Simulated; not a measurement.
Reactions of `C[SiH]1[NH][AlH]1`.

Isolated molecules relaxed with PBE0-D4/def2-TZVP; ΔE leaves out vibrations. CBS: MP2 limit from def2 TZ/QZ plus the TZ coupled-cluster correction, frozen cores. This one scheme is used for every species. DFT in def2-TZVPP. B3LYP here is the variant with VWN-RPA as its local correlation; programs differ in this. For Br, Se outer-core shells are correlated without core-valence functions, which leaves a few kJ/mol of doubt a bond. Scalar relativity is left out up to krypton. One conformer a species, not always the lowest.

```tsv
reaction	ωB97X-V (kJ/mol)	B3LYP-D4 (kJ/mol)	PBE-D4 (kJ/mol)
`C[SiH]1[NH][AlH]1` → `[AlH2]/[N]=C\[SiH3]`	109	92	120
`C[SiH]1[NH][AlH]1` + HBr → `Br[SiH]1[NH][AlH]1` + CH₄	-116	-119	-116
`C[SiH]1[NH][AlH]1` + `C[O][Al]([F])[O]C` → `[CH3][Al]1[NH][SiH]1C` + `C[O][Al]([OH])[F]`	-106	-105	-112
`C[SiH]1[NH][AlH]1` + `NB(F)F` → `CNB(F)F` + `[NH]1[AlH][SiH2]1`	73	74	77
`C[SiH]1[NH][AlH]1` + H₂Se → `[SeH][SiH]1[NH][AlH]1` + CH₄	-80	-85	-86
`C[SiH]1[NH][AlH]1` + H₂ → `[NH]1[AlH][SiH2]1` + CH₄	-27	-28	-22
`C[SiH]1[NH][AlH]1` + H₂O → `O[SiH]1[NH][AlH]1` + CH₄	-109	-111	-101
`C[SiH]1[NH][AlH]1` → `C[N]1[AlH][SiH2]1`	73	70	71
`C[SiH]1[NH][AlH]1` + `CC[SeH]` → `CC[Se]C` + `[NH]1[AlH][SiH2]1`	44	44	45
`C[SiH]1[NH][AlH]1` → `[AlH2][N]1C[SiH2]1`	76	77	93
```

(1) Give the CCSD(T)/CBS values in the same order. (Best estimate.)

Largest T1 diagnostic: 0.015, for `[AlH2]/[N]=C\[SiH3]`.

Results:

(1) Computed: 113, -118, -115, 78, -85, -24, -105, 77, 44, 83 kJ/mol.

Wall times of runs on species here (2 to 13 atoms): PBE-D4/def2-TZVPP single point (20 runs), 0.1 to 3.9 s each; B3LYP-D4/def2-TZVPP single point (20 runs), 0.1 to 6.5 s each; PBE0-D4/def2-TZVP relaxation (20 runs), 0.15 s to 1.7 min each; PBE0-D4/def2-TZVP vibrational analysis (19 runs), 0.15 s to 4 min each. They ran on 2 to 4 threads of various AMD EPYC, Arm Neoverse and Intel Xeon processors (where recorded). Some hosts were shared, and the program was a development build.
